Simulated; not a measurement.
C6H7Cl3OTi⁺, that is Ti(C5H4CH2OH)Cl3 with one electron fewer. Charge 1, multiplicity 2. Geometry r2SCAN-D4/def2-SVP, that of the neutral singlet; atoms count from 1.

```xyz
18

Ti    0.373    0.967    1.314
C    -0.040   -0.570   -0.396
C     0.294   -2.025   -0.212
O    -0.472   -2.848   -1.066
C    -1.289    0.038   -0.078
C    -1.203    1.418   -0.380
C     0.090    1.671   -0.922
C     0.798    0.447   -0.946
H     1.385   -2.167   -0.339
H     0.046   -2.335    0.816
H    -0.266   -2.594   -1.976
H    -2.137   -0.472    0.378
H    -1.969    2.170   -0.183
H     0.479    2.648   -1.209
H     1.837    0.312   -1.251
Cl    2.393    0.123    1.686
Cl   -0.850    0.098    2.945
Cl    0.532    3.118    1.819
```

**Question.** Estimate the Mulliken populations from the PBE0/def2-TZVP orbitals of the program.

**Answer.** 
```json
{"atom": "Ti1", "charge (e)": "0.57", "spin (α − β)": "-0.01", "d electrons": "2.40"}
{"atom": "C2", "charge (e)": "-0.04", "spin (α − β)": "0.30", "d electrons": "–"}
{"atom": "C3", "charge (e)": "-0.01", "spin (α − β)": "-0.01", "d electrons": "–"}
{"atom": "O4", "charge (e)": "-0.33", "spin (α − β)": "0.11", "d electrons": "–"}
{"atom": "C5", "charge (e)": "-0.14", "spin (α − β)": "0.04", "d electrons": "–"}
{"atom": "C6", "charge (e)": "-0.01", "spin (α − β)": "0.07", "d electrons": "–"}
{"atom": "C7", "charge (e)": "-0.07", "spin (α − β)": "0.26", "d electrons": "–"}
{"atom": "C8", "charge (e)": "-0.06", "spin (α − β)": "-0.09", "d electrons": "–"}
{"atom": "H9", "charge (e)": "0.16", "spin (α − β)": "0.01", "d electrons": "–"}
{"atom": "H10", "charge (e)": "0.17", "spin (α − β)": "0.01", "d electrons": "–"}
{"atom": "H11", "charge (e)": "0.33", "spin (α − β)": "0.00", "d electrons": "–"}
{"atom": "H12", "charge (e)": "0.22", "spin (α − β)": "0.00", "d electrons": "–"}
{"atom": "H13", "charge (e)": "0.21", "spin (α − β)": "0.00", "d electrons": "–"}
{"atom": "H14", "charge (e)": "0.22", "spin (α − β)": "-0.01", "d electrons": "–"}
{"atom": "H15", "charge (e)": "0.22", "spin (α − β)": "0.00", "d electrons": "–"}
{"atom": "Cl16", "charge (e)": "-0.18", "spin (α − β)": "0.04", "d electrons": "–"}
{"atom": "Cl17", "charge (e)": "-0.16", "spin (α − β)": "0.08", "d electrons": "–"}
{"atom": "Cl18", "charge (e)": "-0.10", "spin (α − β)": "0.21", "d electrons": "–"}
```
Mulliken values depend strongly on the basis.

**Question.** Where does the spin sit?

**Answer.** Summed by element: Ti -0.01, C 0.56, O 0.11, H 0.01, Cl 0.33, of 1 unpaired in all. Largest on single atoms: C2 0.30, C7 0.26, Cl18 0.21.

**Question.** And the Mayer bond orders between heavy atoms (over 0.3)?

**Answer.** Ti1–C5 0.33 (2.36 Å); Ti1–C6 0.30 (2.36 Å); Ti1–C7 0.31 (2.36 Å); Ti1–Cl16 1.25 (2.22 Å); Ti1–Cl17 1.27 (2.22 Å); Ti1–Cl18 1.26 (2.22 Å); C2–C3 1.05 (1.50 Å); C2–C5 1.06 (1.43 Å); C2–C8 1.15 (1.43 Å); C3–O4 0.99 (1.41 Å); C5–C6 1.33 (1.42 Å); C6–C7 1.10 (1.42 Å); C7–C8 1.29 (1.41 Å).
